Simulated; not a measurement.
Values are calculated unless marked as measured or tabulated.
Ionisation ladder of seaborgium, from Sg to Sg14+. Each ion is in the ground configuration listed by NIST, and IE = E(next ion) - E(this ion). Code: a radial shooting solver on a logarithmic mesh with Libxc functionals. Model: scalar-relativistic Kohn-Sham, PBE, spin-unpolarised, spherical densities, point nucleus.

| species | configuration | E (hartree) | IE, Delta-SCF (eV) | <r> HOMO (bohr) | IE, NIST (eV) | kind | error (eV) |
|---|---|---|---|---|---|---|---|
| Sg | [Rn] 5f14 6d4 7s2 | -40534.2339 | 7.595 | 2.37 | 7.8 | semi-emp. | -0.205 |
| Sg+ | [Rn] 5f14 6d3 7s2 | -40533.9548 | 17.994 | 2.16 | 17.1 | semi-emp. | +0.894 |
| Sg2+ | [Rn] 5f14 6d3 7s1 | -40533.2936 | 25.831 | 2.06 | 25.8 | semi-emp. | +0.031 |
| Sg3+ | [Rn] 5f14 6d3 | -40532.3443 | 34.547 | 1.98 | 35.5 | semi-emp. | -0.953 |
| Sg4+ | [Rn] 5f14 6d2 | -40531.0747 | 46.003 | 1.88 | 47.2 | semi-emp. | -1.197 |
| Sg5+ | [Rn] 5f14 6d1 | -40529.3841 | 58.158 | 1.81 | 59.3 | semi-emp. | -1.142 |
| Sg6+ | [Rn] 5f14 | -40527.2469 | 109.86 | 0.850 | 109 | theory | +0.9 |
| Sg7+ | [Rn] 5f13 | -40523.2096 | 132.22 | 0.832 | 122 | theory | +10.2 |
| Sg8+ | [Rn] 5f12 | -40518.3506 | 155.49 | 0.816 | 152 | theory | +3.5 |
| Sg9+ | [Rn] 5f11 | -40512.6363 | 179.62 | 1.23 | 170 | theory | +9.6 |
| Sg10+ | [Rn] 5f10 | -40506.0355 | 204.55 | 1.21 | 200 | theory | +4.6 |
| Sg11+ | [Rn] 5f9 | -40498.5184 | 230.25 | 1.18 | 224 | theory | +6.2 |
| Sg12+ | [Rn] 5f8 | -40490.0570 | 256.67 | 1.16 | 251 | theory | +5.7 |
| Sg13+ | [Rn] 5f7 | -40480.6246 | 283.79 | 1.14 | 285 | theory | -1.2 |
| Sg14+ | [Rn] 5f6 | -40470.1953 | 311.59 | 1.12 | 306 | theory | +5.6 |

Reference values: NIST Atomic Spectra Database (exp. = measured, semi-emp. = semi-empirical, theory = theoretical value adopted there). The ionisation energy per charge of the ion left behind rises most, in proportion, at Sg6+ ([Rn] 5f14), from 9.693 to 15.694 eV. Against the entries that are not theoretical the mean signed error is -0.7 % and the largest +5.2 %. Spin polarisation and multiplet splitting are left out, so open shells lie too high by an amount that depends on their filling. Spin-orbit splitting is averaged out at the scalar-relativistic level.

Beside tabulated values, note that spin-unpolarised runs miss the spin-polarisation part of the exchange energy of open shells, and scalar-relativistic runs lack spin-orbit coupling.

Cost: 16 timed runs behind this needed 0.18 to 0.21 s of wall time each (median 0.2 s), on one thread (processor not recorded).
